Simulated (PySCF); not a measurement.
Isomers of C3H12GeSi. Computed with PySCF, PBE0-D3(BJ)/def2-SVP geometry optimisation, gas phase. One conformer each; no zero-point energy, no entropy. No frequencies were run at this level. Point groups hold within 0.08 Å.

Question: Rank from lowest to highest electronic energy at this level (kJ/mol).
A. `[CH3:1][CH2:2][CH2:3][GeH2:4][SiH3:5]` with C1–C2–C3–Ge4 -179°, C2–C3–Ge4–Si5 54°
B. `[CH3:1][CH2:2][Ge@H:3]([CH3:4])[SiH3:5]` with C1–C2–Ge3–C4 63°

Answer: B (0.0), A (20.7).

| SMILES | E (Eh) | E rel (kJ/mol) | dipole (D) | point group | A, B, C (MHz) |
| --- | --- | --- | --- | --- | --- |
| C[CH2][Ge@H]([CH3])[SiH3] | -2487.07893 | 0.0 | 1.10 | C1 | 2616, 1881, 1409 |
| CC[CH2][GeH2][SiH3] | -2487.07104 | 20.7 | 0.96 | C1 | 3485, 1223, 961.9 |

Question: How do the relative energies change in single points at HF/pcSseg-1 (no added dispersion term) on the same geometries?

Answer: 
```csv
SMILES,PBE0-D3(BJ)/def2-SVP (kJ/mol),HF/pcSseg-1 (kJ/mol),shift
C[CH2][Ge@H]([CH3])[SiH3],0.0,0.0,0.0
CC[CH2][GeH2][SiH3],20.7,17.9,-2.8
```

Each column counts from its own lowest isomer. The order is unchanged; the largest shift is 2.8 kJ/mol.

Question: As an exercise, what shares would exp(−E/RT) give at 1000 K from these electronic energies alone (no entropy, no degeneracies)?

Answer: RT = 8.314 kJ/mol: C[CH2][Ge@H]([CH3])[SiH3] 92.4 %, CC[CH2][GeH2][SiH3] 7.6 %.

Wall times with 17 atoms in the input: HF/pcSseg-1 NMR shielding (2 runs), 9.2 to 14 s each; PBE0-D3(BJ)/def2-SVP geometry optimisation (2 runs), 37 s to 2.2 min each. They ran on one thread (processor not recorded). This isn't a like-for-like benchmark.
